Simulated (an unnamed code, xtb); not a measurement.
One start, two levels: [TaF4]+ (intended: SMILES [F][Ta+]([F])([F])[F]), positions of Ta1 and F4 exchanged.

```xyz
5

Ta     0.6221    -1.6568    -0.1814
F     -1.1812     0.3306    -1.2870
F      1.3501     1.1414    -0.1245
F     -0.0043    -0.0008     0.0027
F     -0.7868     0.1856     1.5901
```
Charge +1, spin multiplicity 1.

With GFN2-xTB in xtb the first stationary point (minimum) lies 239.8 kcal/mol below the start; the intended bonds are there; point group Td.

Q: What does B3LYP (VWN5)/def2-TZVP with def2 ECPs, restricted (unnamed code) give from the same start?

A: The same connectivity: the first stationary point (minimum) lies 540.5 kcal/mol below the start; the intended bonds are there; point group Td.
Distances (Å): Ta1–F2 1.812, Ta1–F3 1.812, Ta1–F4 1.812, Ta1–F5 1.813; angles (°): F2–Ta1–F3 109.5, F2–Ta1–F4 109.5, F2–Ta1–F5 109.5, F3–Ta1–F4 109.5, F3–Ta1–F5 109.5, F4–Ta1–F5 109.5. Spin–orbit coupling is left out, which matters for heavy atoms.
At both levels the atoms move far (RMSD about 1.5 Å between start and end), and Ta returns to the centre. Bonds are judged by distance (1.2 times the sum of covalent radii, 1.32 for bridging hydrogen, 1.5 where pieces are held stiffly; atoms across a flat four-ring of two O, N, S or halogen bridges, and doubly bridged s-block atoms, are not joined).
